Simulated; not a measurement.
Problem. Species: Rn4+. Configuration: [Hg] 6p2 (the NIST ground configuration). Calculated with a radial shooting solver on a logarithmic mesh with Libxc functionals: scalar-relativistic Kohn-Sham, PBE, spin-polarised, spherical densities, finite nucleus; open shells are filled with parallel spins first (spin-orbit coupling, left out, can overturn this in heavy ions); Fermi nuclear charge, rms radius 5.6915 fm. Some entries of the table are withheld. Estimate them.

orbital  occ.  eigenvalue (hartree)  r(max) (bohr)
1s up       1             -3623.348       0.009128
1s down     1             -3623.345       0.009128
2s up       1             -661.1976        0.05343
2s down     1             -661.1967        0.05343
2p up       3             -561.1654        0.04490
2p down     3             -561.1638        0.04490
3s up       1             -163.3868         0.1508
3s down     1             -163.3855         0.1508
3p up       3             -135.0849         0.1519
3p down     3             -135.0835         0.1519
3d up       5             -107.9025         0.1239
3d down     5             -107.9011         0.1239
4s up       1             -40.17836         0.3375
4s down     1             -40.17614         0.3375
4p up       3             -30.90684         0.3577
4p down     3             -30.90448         0.3577
4d up       5             -20.70063         0.3621
4d down     5             -20.69799         0.3621
4f up       7              -9.57721         0.3207
4f down     7              -9.57428         0.3207
5s up       1              -9.00648         0.7196
5s down     1              -9.00003         0.7197
5p up       3                   (1)            (2)
5p down     3                   (3)            (4)
5d up       5              -3.29161         0.9334
5d down     5              -3.27710         0.9326
6s up       1              -2.30201          1.608
6s down     1              -2.23876          1.595
6p up       2              -1.67504          1.907
6p down     0              -1.60385          1.898

Solution. 
(1) 5p up eigenvalue (hartree): -6.29712
(2) 5p up r(max) (bohr): 0.8003
(3) 5p down eigenvalue (hartree): -6.29036
(4) 5p down r(max) (bohr): 0.8005

Run time: the calculation behind this needed 0.29 s (wall time) on one thread (processor not recorded).
